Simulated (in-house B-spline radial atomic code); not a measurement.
The outermost shell (largest non-relativistic mean radius) with and without relativity; Dirac values are averaged over j. Computed with a radial B-spline atomic code at the basis-set limit: non-relativistic Hartree-Fock and Dirac-Hartree-Fock, averages of the configuration (point nuclei without relativity, finite nuclei with it).

For ions that NIST doesn't list, the configuration is carried over from the isoelectronic series.

```json
{"ion": "Si4+", "configuration": "[He] 2s2 2p6", "outermost shell": "2s", "radius non-relativistic (bohr)": "0.56149", "radius Dirac (bohr)": "0.55962", "radius change (%)": "-0.33221", "level non-relativistic (eV)": "-219.723", "level Dirac (eV)": "-220.52", "spin-orbit splitting (eV)": "-"}
{"ion": "S4+", "configuration": "[Ne] 3s2", "outermost shell": "3s", "radius non-relativistic (bohr)": "1.4871", "radius Dirac (bohr)": "1.4829", "radius change (%)": "-0.28557", "level non-relativistic (eV)": "-70.804", "level Dirac (eV)": "-70.999", "spin-orbit splitting (eV)": "-"}
{"ion": "Ar4+", "configuration": "[Ne] 3s2 3p2", "outermost shell": "?", "radius non-relativistic (bohr)": "?", "radius Dirac (bohr)": "?", "radius change (%)": "?", "level non-relativistic (eV)": "?", "level Dirac (eV)": "?", "spin-orbit splitting (eV)": "?"}
{"ion": "Ge4+", "configuration": "[Ar] 3d10", "outermost shell": "?", "radius non-relativistic (bohr)": "?", "radius Dirac (bohr)": "?", "radius change (%)": "?", "level non-relativistic (eV)": "?", "level Dirac (eV)": "?", "spin-orbit splitting (eV)": "?"}
{"ion": "Yb4+", "configuration": "[Xe] 4f12", "outermost shell": "5p", "radius non-relativistic (bohr)": "1.3944", "radius Dirac (bohr)": "1.3498", "radius change (%)": "-3.1958", "level non-relativistic (eV)": "-78.674", "level Dirac (eV)": "-81.235", "spin-orbit splitting (eV)": "7.6182"}
{"ion": "Tl4+", "configuration": "[Xe] 4f14 5d9", "outermost shell": "5d", "radius non-relativistic (bohr)": "1.2772", "radius Dirac (bohr)": "1.2904", "radius change (%)": "1.0289", "level non-relativistic (eV)": "-68.911", "level Dirac (eV)": "-67.143", "spin-orbit splitting (eV)": "2.5514"}
{"ion": "Bi4+", "configuration": "[Xe] 4f14 5d10 6s1", "outermost shell": "6s", "radius non-relativistic (bohr)": "2.2112", "radius Dirac (bohr)": "1.991", "radius change (%)": "-9.9565", "level non-relativistic (eV)": "-48.544", "level Dirac (eV)": "-54.524", "spin-orbit splitting (eV)": "-"}
{"ion": "At4+", "configuration": "[Xe] 4f14 5d10 6s2 6p1", "outermost shell": "6p", "radius non-relativistic (bohr)": "2.2718", "radius Dirac (bohr)": "2.1895", "radius change (%)": "-3.6206", "level non-relativistic (eV)": "-45.700", "level Dirac (eV)": "-47.027", "spin-orbit splitting (eV)": "4.539"}
{"ion": "Rf4+", "configuration": "[Rn] 5f14", "outermost shell": "?", "radius non-relativistic (bohr)": "?", "radius Dirac (bohr)": "?", "radius change (%)": "?", "level non-relativistic (eV)": "?", "level Dirac (eV)": "?", "spin-orbit splitting (eV)": "?"}
{"ion": "Sg4+", "configuration": "[Rn] 5f14 6d2", "outermost shell": "6d", "radius non-relativistic (bohr)": "1.8424", "radius Dirac (bohr)": "1.8914", "radius change (%)": "2.6609", "level non-relativistic (eV)": "-47.510", "level Dirac (eV)": "-45.172", "spin-orbit splitting (eV)": "1.6539"}
{"ion": "Lv4+", "configuration": "[Rn] 5f14 6d10 7s2", "outermost shell": "7s", "radius non-relativistic (bohr)": "2.377", "radius Dirac (bohr)": "1.8628", "radius change (%)": "-21.632", "level non-relativistic (eV)": "-45.700", "level Dirac (eV)": "-61.267", "spin-orbit splitting (eV)": "-"}
```

(1) Fill in the row of Ar4+.

(2) Fill in the row of Ge4+.

(3) Fill in the row of Rf4+.

Results:

(1) outermost shell: 3p; radius non-relativistic (bohr): 1.3449; radius Dirac (bohr): 1.3436; radius change (%): -0.093994; level non-relativistic (eV): -73.221; level Dirac (eV): -73.245; spin-orbit splitting (eV): 0.26767.

(2) outermost shell: 3d; radius non-relativistic (bohr): 0.70783; radius Dirac (bohr): 0.71032; radius change (%): 0.35203; level non-relativistic (eV): -93.033; level Dirac (eV): -92.397; spin-orbit splitting (eV): 0.65869.

(3) outermost shell: 6p; radius non-relativistic (bohr): 1.5333; radius Dirac (bohr): 1.4089; radius change (%): -8.1095; level non-relativistic (eV): -73.123; level Dirac (eV): -81.419; spin-orbit splitting (eV): 23.395.

Time and hardware: 22 timed runs behind this needed 0.02 to 2.8 s of wall time each (median 0.38 s), on one thread (processor not recorded).
